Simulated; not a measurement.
Ionisation ladder of einsteinium, from Es I to Es XXII. Each ion is in the ground configuration listed by NIST, and IE = E(next ion) - E(this ion). All-electron calculation, scalar-relativistic Kohn-Sham, PBEsol, spin-polarised, spherical densities, finite nucleus; open shells are filled with parallel spins first (spin-orbit coupling, left out, can overturn this in heavy ions); Fermi nuclear charge, rms radius 5.85 fm (estimated from 0.836 A^(1/3) + 0.57 fm). Program: a radial shooting solver on a logarithmic mesh with Libxc functionals.

| species | configuration | IE, Delta-SCF (eV) | <r> HOMO (bohr) | IE, NIST (eV) | kind | error (eV) |
|---|---|---|---|---|---|---|
| Es I | [Rn] 5f11 7s2 | 6.354 | 1.18 | 6.368 | exp. | -0.015 |
| Es II | [Rn] 5f11 7s1 | 12.666 | 3.49 | 12.2 | semi-emp. | +0.466 |
| Es III | [Rn] 5f11 | 25.278 | 1.15 | 22.7 | semi-emp. | +2.578 |
| Es IV | [Rn] 5f10 | 40.503 | 1.10 | 38.8 | semi-emp. | +1.703 |
| Es V | [Rn] 5f9 | 57.064 | 1.06 | 54 | theory | +2.964 |
| Es VI | [Rn] 5f8 | 74.753 | 1.03 | 71 | theory | +3.753 |
| Es VII | [Rn] 5f7 | 98.575 | 0.983 | 97 | theory | +1.575 |
| Es VIII | [Rn] 5f6 | 118.66 | 0.959 | 113 | theory | +5.8 |
| Es IX | [Rn] 5f5 | 139.58 | 0.937 | 137 | theory | +2.6 |
| Es X | [Rn] 5f4 | 150.32 | 1.35 | 157 | theory | -6.7 |
| Es XI | [Hg] 5f7 6p2 | 169.57 | 0.941 | 180 | theory | -10.4 |
| Es XII | [Hg] 5f6 6p2 | 192.00 | 0.921 | 206 | theory | -14.0 |
| Es XIII | [Hg] 5f5 6p2 | 215.16 | 1.30 | 231 | theory | -15.8 |
| Es XIV | [Hg] 5f4 6p2 | 227.67 | 1.27 | 252 | theory | -24.3 |
| Es XV | [Hg] 5f4 6p1 | 244.80 | 1.26 | 270 | theory | -25.2 |
| Es XVI | [Hg] 5f4 | 279.36 | 0.866 | 294 | theory | -14.6 |
| Es XVII | [Hg] 5f3 | 304.74 | 0.850 | 317 | theory | -12.3 |
| Es XVIII | [Hg] 5f2 | 330.70 | 0.836 | 342 | theory | -11.3 |
| Es XIX | [Hg] 5f1 | 357.21 | 0.822 | 367 | theory | -9.8 |
| Es XX | [Hg] | 404.55 | 1.05 | 398 | theory | +6.6 |
| Es XXI | [Xe] 4f14 5d10 6s1 | 427.17 | 1.04 | 421 | theory | +6.2 |
| Es XXII | [Xe] 4f14 5d10 | 583.00 | 0.699 | 576 | theory | +7.0 |

Reference values: NIST Atomic Spectra Database (exp. = measured, semi-emp. = semi-empirical, theory = theoretical value adopted there). Errors are taken from the NIST values before rounding. The ionisation energy per charge of the ion left behind rises most, in proportion, at Es III ([Rn] 5f11), from 6.333 to 8.426 eV. Against the entries that are not theoretical the mean signed error is +4.8 % and the largest +11.4 %. Open shells are spherical and high-spin; term and fine-structure splittings are not resolved. Spin-orbit splitting is averaged out at the scalar-relativistic level.

Time and hardware: 23 timed runs behind this took 0.26 to 3 s of wall time each (median 0.3 s), on one thread (processor not recorded).
